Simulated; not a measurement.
Consider the ligand exchange at the Sn–N bond: `O=C=[N][SnH3]` + H₂S → `[SH][SnH3]` + `N=C=O`.

Isolated molecules relaxed with PBE0-D4/def2-TZVP; ΔE leaves out vibrations. CBS: MP2 limit from def2 TZ/QZ plus the TZ coupled-cluster correction, frozen cores. This one scheme is used for every species. DFT in def2-TZVPP. B3LYP here is the variant with VWN-RPA as its local correlation; programs differ in this. Elements past krypton have def2 core potentials. For Sn outer-core shells are correlated without core-valence functions, which leaves a few kJ/mol of doubt a bond. Each species was taken in one conformer, which may not be the lowest.

| level | ΔE (kJ/mol) |
| --- | --- |
| revPBE-D4 | -20.7 |
| PBE0-D4 | -19.3 |
| B3LYP-D4 | -13.9 |
| ωB97X-V | -9.4 |
| r2SCAN | -18.4 |
| SCS-MP2/def2-TZVPP | -2.6 |
| HF/CBS(def2) | 1.8 |
| MP2/CBS(def2) | -11.4 |

Question: What does CCSD(T)/CBS give? (Estimate.)

Answer: the program gave: -10.6 kJ/mol. The listed levels differ from it by -10.1, -8.7, -3.3, 1.2, -7.8, 8.0, 12.4, -0.8 kJ/mol.

Largest T1 diagnostic among the species: 0.018.

At CCSD(T), def2-SVP lies +5.8 kJ/mol from the extrapolated value and def2-TZVPP +5.0 kJ/mol. From PBE to PBE0 (25 % exact exchange), in def2-TZVPP and without D4, ΔE moves by +3.9 kJ/mol.

CCSD(T)/CBS has its own doubt, a few kJ/mol and more with outer-core shells, so smaller differences from it don't rank the levels.

Wall-clock times of runs on species here (3 to 7 atoms): CCSD(T)/def2-SVP single point (4 runs), 0.15 to 2 s each; PBE0-D4/def2-TZVPP single point (4 runs), 0.25 to 1.3 s each; wB97X-V/def2-TZVPP single point (4 runs), 0.45 to 3.9 s each; PBE0-D4/def2-TZVP vibrational analysis (4 runs), 2.9 to 49 s each. They ran on 2 to 4 threads of Arm Neoverse V2 (where recorded). Some hosts were shared, so the times are rough. The program was a development build.
